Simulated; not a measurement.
Results at the PBE0-D4/def2-TZVP geometry: HOMO energy (B3LYP/def2-TZVPP) -5.82 eV; HOMO–LUMO gap (B3LYP/def2-TZVPP) 5.80 eV; HOMO energy (ωB97M-V/def2-TZVPP) -8.20 eV.

Each molecule was computed in one conformer, which needn't be the lowest.

(1) Which molecule gave them?
A. `C[O+](C)[InH3-]`
B. `[CH3][AlH-]([CH3])[SeH2+]`
C. `C[B-](Cl)(Cl)[n+]1ccccc1`
D. `C[CH2][In-]([CH2]C)([CH2]C)[O+](C)C`

Results:

(1) D. The others give `[CH3][AlH-]([CH3])[SeH2+]`: -7.03, 5.96, -9.51; `C[O+](C)[InH3-]`: -7.25, 6.60, -9.64; `C[B-](Cl)(Cl)[n+]1ccccc1`: -7.26, 4.69, -9.80.

B3LYP here is the variant with VWN-RPA as its local correlation; programs differ in this.

Wall times of runs on species here: PBE0-D4/def2-TZVP vibrational analysis (2 runs), 2.4 to 3.9 min each. They ran on 4 threads of Arm Neoverse V1 or Intel Xeon Platinum 8488C. Shared hosts; development build.
